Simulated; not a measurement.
Input (PBE0/def2-TZVPD):

Input:
```yaml
crystal:
  periodic: [false, false, false]
  atoms:
    - {symbol: Si, position_ang: [-1.53619033, 0.29221664, -0.40696884]}
    - {symbol: As, position_ang: [0.71875004, -0.13014525, 0.20687279]}
    - {symbol: H, position_ang: [-1.78935326, 1.75630085, -0.29774002]}
    - {symbol: H, position_ang: [-2.42810929, -0.40119054, 0.56423249]}
    - {symbol: H, position_ang: [1.29611773, 0.41542681, -1.09383569]}
    - {symbol: H, position_ang: [0.70925816, -1.56677673, -0.30189512]}
basis:
  gaussian:
    orbitals: def2-TZVPD
hamiltonian:
  xc: {name: PBE0}
total_charge: 1
magnetization: {spin_polarized: true, initial_magnetization: 2}
```

Output:

```
WARN dft: RAYON_NUM_THREADS=1 ignored (pool sized by the plan → 1); use --threads N
Functional definition: PBE0
integrals: 0.05 GiB planned
937 factors; their error is unknown
mean field: 0.68 GiB planned
mean field evaluation 1: about -68761.0847 eV, gradient 1.3e1 eV
mean field evaluation 2: about -68761.6580 eV, gradient 9.6e0 eV
mean field evaluation 4: about -68762.2318 eV, gradient 8.5e-1 eV
mean field evaluation 8: about -68762.4763 eV, gradient 6.2e-2 eV
mean field evaluation 16: about -68762.4765 eV, gradient 7.4e-5 eV
mean field -68762.47647050 eV, -2526.9744014105 hartree, gradient 7.4e-5 eV, S^2 2.006273; 0 other end points of the search recorded, 0 dependent functions left out
reference -68762.47649988 eV, -2526.9744024899 hartree; 26, 24 occupied and 107, 109 virtual orbitals, 937 factors
Total energy: -68762.47649988 eV, -2526.9744024899 hartree
```
